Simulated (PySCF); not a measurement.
C5H9NO (SMILES CN1CCCC1=O), singlet, geometry from GFN2-xTB. Base run: DF-B3LYP/STO-3G run with PySCF.

PySCF was given this input:
```python
from pyscf import gto, scf, dft

mol = gto.Mole()
mol.atom = '''
    C     2.10718030   -0.10566990    0.05077275
    N     0.69270521    0.08905907   -0.09332066
    C     0.14997135    0.98033666   -1.08972839
    C    -1.32752946    1.09849129   -0.69883366
    C    -1.60250964   -0.19679329    0.06324944
    C    -0.23541035   -0.62430679    0.57963264
    O    -0.00257823   -1.45674522    1.42691988
    H     2.59806457    0.83177957    0.32361649
    H     2.54565104   -0.47833752   -0.87929269
    H     2.25899065   -0.83912003    0.84118692
    H     0.27013507    0.54960589   -2.09371243
    H     0.67024368    1.94223616   -1.06616009
    H    -1.46840915    1.95525366   -0.03929380
    H    -1.97158737    1.22354647   -1.56688659
    H    -2.30886961   -0.08111558    0.88246881
    H    -1.97274293   -0.98564829   -0.59459778
'''
mol.basis = 'sto-3g'
mol.verbose = 4
mol.build()

mf = dft.RKS(mol)
mf.xc = 'b3lyp'
mf = mf.density_fit(auxbasis='def2-universal-jkfit')
mf.kernel()
```

The base run was repeated with changes; each row names its change, and settings that it needs were set with it.

```
change               basis functions      E (Eh)   HOMO (eV)  HOMO-LUMO gap (eV)  dipole (D)  core-seconds (rough)
-------------------  ---------------  ----------  ----------  ------------------  ----------  --------------------
base                              44  -321.79926       -3.35                7.55        2.65                     5
basis = 3-21G                     81  -324.15558       -6.10                7.53        3.56                     7
basis = LANL2DZ                   81  -325.88773       -6.48                7.47        4.40                     9
basis = 6-31G                     81  (withheld)  (withheld)          (withheld)  (withheld)                     8
basis = pcseg-0                   81  (withheld)  (withheld)          (withheld)  (withheld)                     9
basis = 6-31G*                   116  -325.93744       -6.35                7.52        3.76                    10
basis = def2-SV(P)               116  -325.68594       -6.54                7.48        3.74                    10
basis = pcseg-1                  143  -325.88803       -6.67                7.43        3.99                    20
basis = 6-31+G*           (withheld)  (withheld)  (withheld)          (withheld)  (withheld)                    20
basis = 6-311G**                 180  -326.03239       -6.57                7.35        3.86                    20
basis = def2-SVPD                215  -325.73105       -6.78                6.95        4.15                    20
basis = 6-311++G**        (withheld)  (withheld)  (withheld)          (withheld)  (withheld)                    30
basis = aug-pcseg-1              242  -325.90366       -6.73                6.23        4.09                    30
```

Problem. Complete the blanks.

Solution. 
- basis = 6-31G, E (Eh): -325.84359
- basis = 6-31G, HOMO (eV): -6.37
- basis = 6-31G, HOMO-LUMO gap (eV): 7.41
- basis = 6-31G, dipole (D): 4.03
- basis = pcseg-0, E (Eh): -325.08336
- basis = pcseg-0, HOMO (eV): -6.55
- basis = pcseg-0, HOMO-LUMO gap (eV): 7.50
- basis = pcseg-0, dipole (D): 3.92
- basis = 6-31+G*, basis functions: 144
- basis = 6-31+G*, E (Eh): -325.95111
- basis = 6-31+G*, HOMO (eV): -6.70
- basis = 6-31+G*, HOMO-LUMO gap (eV): 6.70
- basis = 6-31+G*, dipole (D): 4.20
- basis = 6-311++G**, basis functions: 217
- basis = 6-311++G**, E (Eh): -326.03897
- basis = 6-311++G**, HOMO (eV): -6.74
- basis = 6-311++G**, HOMO-LUMO gap (eV): 6.29
- basis = 6-311++G**, dipole (D): 4.17

Totals compare only among sets that treat the same electrons; sets with core potentials leave the core out.
